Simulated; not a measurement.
Cost and result for the atomization energy of C2H8GeOSe (`C[O][GeH]([CH3])[SeH]`) (13 atoms, 12 bonds).

```xyz
13

C     1.824   -0.683   -0.026
O     0.611   -1.203    0.462
Ge   -0.910   -0.346    0.125
C    -0.860    1.465    0.829
Se   -1.233   -0.148   -2.207
H     2.615   -1.401    0.203
H     2.084    0.272    0.448
H     1.798   -0.533   -1.113
H    -1.970   -1.259    0.754
H    -0.112    2.058    0.300
H    -1.834    1.939    0.707
H    -0.606    1.437    1.889
H    -1.406   -1.597   -2.371
```

Total charge 0; spin multiplicity 1. Correlated methods include outer-core shells of Ge, Se, which these sets cover unevenly. Scalar relativity is left out up to krypton. All single points use the PBE0-D4/def2-TZVP geometry. It is one conformer, not always the lowest. Program: an electronic-structure code. All runs use 2 threads of an AMD EPYC 7R13 on a shared host and a share of an NVIDIA H100 80 GB. Times are those of one run each, without the atoms' runs, and a repeat can differ threefold. Electronic energies, without spin–orbit coupling; frozen cores. CCSD(T)/CBS adds CCSD(T) − MP2 in def2-TZVPP to the MP2 limit, and its time is that of the two runs behind it. T1 = 0.011. With those shells the extrapolation isn't a true limit. B3LYP takes the VWN-RPA correlation (the form of Gaussian; ORCA's B3LYP/G).

CCSD(T)/CBS is a level of theory with its own doubt, some kJ/mol a heavy atom from the limit and from the frozen cores, so smaller differences don't rank the functionals.

```json
{"level": "PBE0-D4/def2-TZVPP", "functions": "301", "wall time": "2.5 s"}
{"level": "r2SCAN-D4/def2-TZVPP (with forces)", "functions": "301", "wall time": "2.9 s"}
{"level": "PBE-D4/def2-TZVPP (with forces)", "functions": "301", "wall time": "3 s"}
{"level": "B3LYP-D4/def2-TZVPP (with forces)", "functions": "301", "wall time": "3.9 s"}
{"level": "B2PLYP/def2-TZVPP", "functions": "301", "wall time": "4.1 s"}
{"level": "ωB97X-V/def2-TZVPP", "functions": "301", "wall time": "6.5 s"}
{"level": "MP2/def2-QZVPP", "functions": "589", "wall time": "8 s"}
{"level": "ωB97M-V/def2-TZVPP (with forces)", "functions": "301", "wall time": "9 s"}
{"level": "CCSD(T)/def2-TZVPP", "functions": "301", "wall time": "11 s"}
{"level": "CCSD(T)/CBS(def2)", "functions": "–", "wall time": "19 s"}
```

(1) What atomization energy does each give, and how far from CCSD(T)/CBS? (An estimate is asked.)

## Answers

(1) The calculation gave: 
```csv
level,atomization (kcal/mol),difference from CCSD(T)/CBS,per bond
PBE0-D4/def2-TZVPP,1069.4,-6.8,-0.6
r2SCAN-D4/def2-TZVPP (with forces),1075.0,-1.2,-0.1
PBE-D4/def2-TZVPP (with forces),1085.4,9.2,0.8
B3LYP-D4/def2-TZVPP (with forces),1068.6,-7.6,-0.6
B2PLYP/def2-TZVPP,1058.3,-17.9,-1.5
ωB97X-V/def2-TZVPP,1075.5,-0.7,-0.1
MP2/def2-QZVPP,1075.3,-0.9,-0.1
ωB97M-V/def2-TZVPP (with forces),1069.2,-7.0,-0.6
CCSD(T)/def2-TZVPP,1051.7,-24.5,-2.0
CCSD(T)/CBS(def2),1076.2,0.0,0.0
```

The D4 term adds +11.5 kcal/mol with B3LYP and +6.1 kcal/mol with PBE0; it sums over pairs of atoms, weighted by their polarisabilities, and B3LYP, whose exchange is more repulsive, gets the larger term. From PBE to PBE0 (25 % exact exchange), in def2-TZVPP and without D4, the atomization energy moves by −14.9 kcal/mol: exact exchange takes away binding that semilocal exchange gives to molecules. In def2-TZVPP, CCSD(T) changes the Hartree–Fock value by +277.2 kcal/mol (the triples alone add +15.4 kcal/mol) and MP2 changes it by +286.5 kcal/mol; breaking electron pairs costs correlation energy, which Hartree–Fock lacks.

For some Ge, Se and Sn compounds the MP2-based and the directly extrapolated limit differ by 10 to 25 kJ/mol.
